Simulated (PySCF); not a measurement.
No(95+): ionisation energy

No(95+) [He] 2s2 2p3 [2p1/2^2 2p3/2^1, M_J = 3/2] → No(96+) [He] 2s2 2p2 [2p1/2^2, M_J = 0], as a difference of total energies. Calculation: PySCF 2.14, in an even-tempered Gaussian basis (16 s from 100 bohr⁻², ratio 2.4; 14 p from 140 bohr⁻², ratio 2.4; 5 d from 440 bohr⁻², ratio 2.6; 4 f from 660 bohr⁻², ratio 2.6); the two-component X2C-1e Hamiltonian. Correlated levels: nothing frozen; the 26 highest virtual spinors dropped. "Screened" scales the spin-orbit matrix elements by Boettger's factors to mimic the two-electron term; Breit and QED terms are absent.

```json
{"method": "GHF (spin-free)", "ionisation energy (eV)": "34991.8"}
{"method": "GMP2 (spin-free)", "ionisation energy (eV)": "34992.5"}
{"method": "GHF (screened spin-orbit)", "ionisation energy (eV)": "33230.6"}
{"method": "GMP2 (screened spin-orbit)", "ionisation energy (eV)": "33231.5"}
```

For this ion Breit and QED terms and the two-electron picture change, all absent here, outweigh the correlation shift from GHF to GMP2.

The spin-free rows relax to the high-spin LS determinant and lack the spin-orbit shift.

The labels give the starting determinants; with spin-orbit coupling the two ends relaxed to ⟨J²⟩ = 3.75, ⟨L²⟩ = 2.69, ⟨S²⟩ = 1.47 and ⟨J²⟩ = 0.00, ⟨L²⟩ = 1.33, ⟨S²⟩ = 1.33.

For comparison: 33200 ± 400 eV (theoretical estimate listed by NIST; NIST Atomic Spectra Database, ionization energies).
